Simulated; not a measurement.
All-electron atom: Ts+ in [Rn] 5f14 6d10 7s2 7p(up 2.75, down 1.25) (fractional occupations, a model configuration). All-electron calculation, scalar-relativistic Kohn-Sham, r2SCAN, spin-polarised, spherical densities, finite nucleus; meta-GGA in the generalised Kohn-Sham scheme; Fermi nuclear charge, rms radius 6.13 fm (estimated from 0.836 A^(1/3) + 0.57 fm). Program: a radial shooting solver on a logarithmic mesh with Libxc functionals.

Radial electron density D(r) = 4 pi r^2 rho(r):

| r (bohr) | D(r) (e/bohr) | spin D(r) |
|---|---|---|
| 0.002078 | 152.4 | -0.000283 |
| 0.002839 | 176.1 | -0.000128 |
| 0.003879 | 190.3 | 0.000296 |
| 0.005341 | 189.3 | 0.00125 |
| 0.007297 | 174.0 | 0.00305 |
| 0.009969 | 157.3 | 0.00599 |
| 0.01373 | 163.3 | 0.00992 |
| 0.01876 | 203.4 | 0.0126 |
| 0.02562 | 245.6 | 0.0101 |
| 0.03529 | 235.6 | 0.00109 |
| 0.04821 | 197.9 | -0.00170 |
| 0.06586 | 221.1 | 0.0137 |
| 0.09069 | 247.4 | 0.0159 |
| 0.1239 | 186.7 | -0.00198 |
| 0.1693 | 184.9 | 0.0289 |
| 0.2331 | 178.3 | 0.0104 |
| 0.3185 | 94.10 | 0.0275 |
| 0.4351 | 86.46 | 0.0513 |
| 0.5991 | 66.53 | 0.00435 |
| 0.8185 | 36.55 | 0.179 |
| 1.118 | 22.49 | -0.0326 |
| 1.54 | 11.24 | 0.188 |
| 2.104 | 5.117 | 0.782 |
| 2.874 | 2.124 | 0.646 |
| 3.958 | 0.5464 | 0.186 |
| 5.407 | 0.06201 | 0.0176 |
| 7.387 | 0.002211 | 0.000388 |

D(r) has 5 maxima, at r = 0.00448, 0.0287, 0.0851, 0.199, 0.453 bohr, and minima at 0.0112, 0.0514, 0.144, 0.371 bohr, inside which lie 1.76, 10.41, 30.24, 62.68 electrons.

Timing: the run behind this took 0.32 s of wall time on one thread (processor not recorded).
